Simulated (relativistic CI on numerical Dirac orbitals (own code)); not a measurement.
# Th LXXXIX: sensitivity of the levels to the model

Base calculation: Dirac-Coulomb-Breit CI, separate exchange-only KLI orbitals for each configuration, model QED, unscaled Slater integrals.

CI space: 1s², 1s2s, 1s2p, 1s3s, 1s3p, 1s3d, 1s4s, 1s4p, 1s4d, 1s4f, 1s5s, 1s5p, 1s5d, 1s5f, 1s5g, 1s6s, 1s6p, 1s6d, 2s². Levels of other configurations are missing.

The lowest level and the first level of each name with at least 55 % of one term (blank where a level has no safe partner in the second run):

| Level | Base (eV) | Shift (eV) |
| --- | --- | --- |
| 1s² ¹S0 | 0 | 0 |
| 1s2s ³S1 | 91284 | +4 |
| 1s2p ³P°1 | 91428 | 0 |
| 1s2s ¹S0 | 91526 | -13 |
| 1s2p ³P°0 | 91528 | +2 |
| 1s2p ³P°2 | 95357 | +2 |
| 1s2p ¹P°1 | 95420 | -3 |
| 1s3s ³S1 | 109444 | +1 |
| 1s3p ³P°1 | 109481 | 0 |
| 1s3p ³P°0 | 109506 | +1 |
| 1s3s ¹S0 | 109508 | -3 |
| 1s3p ³P°2 | 110653 | +1 |
| 1s3d ³D2 | 110661 | 0 |
| 1s3d ³D1 | 110669 | 0 |

At this charge energies of transitions that change n are usually good to better than 1 %, and those within a shell (Δn = 0) to a few per cent.

Q: One thing was changed in a second run, which moved the levels as shown. Which?
A. QED terms removed
B. Breit term removed
C. valence Slater integrals scaled by 0.9
D. configuration mixing switched off

A: C. Valence Slater integrals scaled by 0.9. Scaling acts on the splittings between terms and on the mixing, and leaves the fine structure of pure LS terms nearly alone; in jj coupling it moves the levels of one term differently.

LS names give the leading component of a level, which can be under half, so a name can repeat, a term be missing and a line seem to break the LS rules.

Time and hardware: of two timed runs behind this, the shorter needed 2.2 s of wall time and the longer 3.4 s, on one thread (processor not recorded).
